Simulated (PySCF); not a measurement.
PySCF input file for B(H)(Me)2(SH2) (C2H9BS), SMILES CBC.S (of its parts, which are bonded in the computed structure), neutral, multiplicity 1, B3LYP/pcSseg-1. Coordinates come from a PBE-D3(BJ)/def2-SVP optimisation. The structure was generated by enumeration; whether it is a known compound was not checked.

```python
import numpy as np
from pyscf import gto, scf, dft
from pyscf.prop.nmr import rks as nmr

mol = gto.M(
    atom='''
    B     0.66808103    0.35682266   -0.20901338
    H     1.65306828   -0.31922223   -0.52875104
    C     0.80015845    1.10310944    1.21271837
    H     1.52809399    1.93438452    1.08334522
    H     1.19482037    0.47345511    2.03784575
    H    -0.14558959    1.57498971    1.56094370
    C    -0.04108090    1.15825860   -1.40748787
    H     0.61731490    2.00856261   -1.69373524
    H    -1.01821253    1.60811417   -1.12116190
    H    -0.19625702    0.56380349   -2.33363634
    S    -0.55490683   -1.29614074    0.23995950
    H    -1.78731243   -0.71821827    0.38345504
    H    -0.86228699   -1.73993874   -1.01397334
    ''',
    basis='pcSseg-1',
    charge=0,
    spin=0,
    max_memory=1600,
    verbose=3,
)
mf = dft.RKS(mol, xc='b3lyp')
mf.grids.level = 3
mf.conv_tol = 1e-10
mf.max_cycle = 100
mf.kernel()
n = nmr.NMR(mf)
n.verbose = 2
n.max_cycle_cphf = 60
sigma = n.kernel()
print('atom   isotropic/ppm   span/ppm')
for i, s in enumerate(sigma):
    w = np.linalg.eigvalsh((s + s.T) / 2)
    print(f'{mol.atom_symbol(i):2s}{i + 1:3d} {w.mean():14.3f} {w[2] - w[0]:11.3f}')
```

Program output:

```
converged SCF energy = -504.663352239448
atom   isotropic/ppm   span/ppm
B   1         96.377      54.123
H   2         27.815       4.551
C   3        170.225      15.097
H   4         30.699      10.150
H   5         30.820       9.838
H   6         31.365       7.232
C   7        162.867      24.825
H   8         30.623      10.387
H   9         31.183       6.170
H  10         30.970       8.821
S  11        531.560     259.419
H  12         29.024      12.024
H  13         28.647      13.053
```

The calculation finished and met its thresholds.
